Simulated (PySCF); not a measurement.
Species: SnEt2(vinyl)2, C₈H₁₆Sn.
Bonds: Sn1–C2, Sn1–C9, Sn1–C16, Sn1–C21, C2–C3, C9–C10, C16–C17, C21–C22. Hydrogens: H4, H5 on C2; H6, H7, H8 on C3; H11, H12 on C9; H13, H14, H15 on C10; H18 on C16; H19, H20 on C17; H23 on C21; H24, H25 on C22.

Computed with PBE0-D3(BJ)/def2-SVP geometry optimisation, gas phase, def2 core potentials past Kr in PySCF 2.14.0.

Problem. How far are the bound atoms from Sn1?

Solution. 4 atoms: C16 2.146 Å, C21 2.147 Å, C9 2.166 Å, C2 2.167 Å. The nearest atom not counted as bound is H12, at 2.70 Å (others tie with it).

Problem. List the angles at Sn1.

Solution. 
```csv
angle,degrees,distance of the outer atoms (Å)
C9–Sn1–C16,110.6,3.54
C2–Sn1–C16,110.3,3.54
C2–Sn1–C21,109.8,3.53
C9–Sn1–C21,109.7,3.53
C2–Sn1–C9,108.6,3.52
C16–Sn1–C21,107.8,3.47
```

Problem. What is the shape at Sn1?

Solution. Tetrahedral: angles from 107.8° to 110.6°; τ4 = (360° − α − β)/141° = 0.99 with α and β the two widest (0 for a square, 1 for a tetrahedron). The Sn–C distances aren't all alike: 2.146 to 2.167 Å.

Problem. What are the other bond lengths?

Solution. C2–C3, C9–C10 1.523 Å; C16–C17, C21–C22 1.337 Å. (A selection.)

Problem. Give some angles away from the centre.

Solution. Sn1–C2–C3 112.8°, Sn1–C16–C17 123.4°.

Problem. What are the rotational constants (commonest isotopes, rigid rotor)?

Solution. A = 1116, B = 943.8, C = 689.1 MHz: an asymmetric top.

Point group: near C2, missed by 0.33 Å at most; the miss may be what the optimiser left on a soft mode. Charge 0, singlet. No frequency check.

One conformer stands for the species.

Cost: the PBE0-D3(BJ)/def2-SVP geometry optimisation behind this (25 atoms in its input) took 12 min (wall time) on one thread of AMD EPYC, with a peak memory of 1.1 GiB. The host was shared, so the time is rough.
